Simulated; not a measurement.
Born–Oppenheimer molecular dynamics of C2H8Cl2Si2 (14 atoms, charge 0, multiplicity 1). It starts from a relaxed structure.

All numbers below come from an electronic-structure code, RHF/STO-3G.

* ensemble: NVT, Langevin thermostat
* time step: 0.25 fs
* steps asked: 500
* set temperature: 500 K
* friction: 0.02 /fs
* seed: 261776

First frame:

```xyz
14
Properties=species:S:1:pos:R:3
C -0.584 -1.579 0.740
Si -0.265 -0.101 -0.345
Si 1.908 0.183 -0.900
Cl -1.396 -0.352 -2.097
C -0.936 1.452 0.486
Cl -2.627 1.259 1.125
H -1.639 -1.678 0.960
H -0.253 -2.493 0.263
H -0.054 -1.482 1.679
H 2.662 0.380 0.291
H 2.392 -0.972 -1.573
H 2.057 1.324 -1.736
H -0.318 1.734 1.336
H -0.959 2.296 -0.200
```

What does the run give?

All steps were run.

- steps done: 500
- time covered: 125 fs
- mean temperature over the second half: 399 K
- spread of the potential energy over the second half: 7.9 meV per atom
- mean potential energy of the second half above the start: 44.1 meV per atom

The mean temperature of the second half is 20 % below the set value. A run of 0.12 ps of so small a system gives no equilibrium averages. Limits of this set-up: minimal basis.

What happens to the structure?

The same pairs are bonded in the first frame and the last. Pairs count as bonded within 1.25 times the sum of covalent radii (0.12 Å more for H–H). Another seed would give other details.

How do temperature and energy run in time?


```
time (fs)  T (K)  potential energy less start (eV)
      0.0    464                             0.000
      4.0    384                             0.258
      8.0    339                             0.349
     12.0    323                             0.513
     16.0    305                             0.459
     20.0    317                             0.355
     24.0    365                             0.382
     28.0    268                             0.553
     32.0    299                             0.547
     36.0    355                             0.549
     40.0    364                             0.518
     44.0    322                             0.498
     48.0    259                             0.612
     52.0    381                             0.501
     56.0    339                             0.593
     60.0    376                             0.577
     64.0    499                             0.501
     68.0    463                             0.397
     72.0    352                             0.611
     76.0    321                             0.671
     80.0    386                             0.587
     84.0    388                             0.608
     88.0    463                             0.503
     92.0    502                             0.588
     96.0    462                             0.506
    100.0    460                             0.503
    104.0    336                             0.741
    108.0    361                             0.704
    112.0    326                             0.775
    116.0    380                             0.754
    120.0    396                             0.740
    124.0    433                             0.729
```

The run took 13 min on 1 thread of Arm Neoverse V1, on a shared host, peak memory 0.25 GiB.
